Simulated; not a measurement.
Results of a calculation; reference values are marked as such.
All-electron atom: Lr22+ in [Hg] 5f1.

Level of theory: scalar-relativistic Kohn-Sham, PBE, spin-unpolarised, spherical densities, point nucleus (a radial shooting solver on a logarithmic mesh with Libxc functionals).

Energy parts (hartree):
| part | energy |
|---|---|
| total | -37382.5020 |
| kinetic | 46890.1343 |
| electron-nucleus | -95713.2127 |
| Hartree | 12000.7707 |
| exchange-correlation | -560.1943 |

Orbitals (lengths in bohr, moments of r in powers of bohr; r(90%) holds 90 % of the orbital's charge):
orbital,occ.,eigenvalue (hartree),<r^4>,r(90%)
1s,2,-5692.033,1.032e-07,0.0214
2s,2,-1129.652,0.00001330,0.0751
2p,6,-895.4363,0.00001404,0.0761
3s,2,-309.7886,0.0004687,0.182
3p,6,-246.4747,0.0006250,0.196
3d,10,-201.7181,0.0004921,0.186
4s,2,-98.06769,0.008911,0.378
4p,6,-77.46721,0.01332,0.419
4d,10,-60.37805,0.01615,0.442
4f,14,-43.51658,0.01546,0.439
5s,2,-37.16439,0.1289,0.734
5p,6,-30.22208,0.2069,0.828
5d,10,-23.89773,0.3171,0.924
5f,1,-17.72203,0.5280,1.06
6s,2,-18.37679,1.340,1.31

The highest occupied level is 5f at -482.24 eV. The density falls to 0.001 e/bohr^3 at r = 1.85 bohr.

Timing: the run behind this took 0.18 s (wall time) on one thread (processor not recorded).
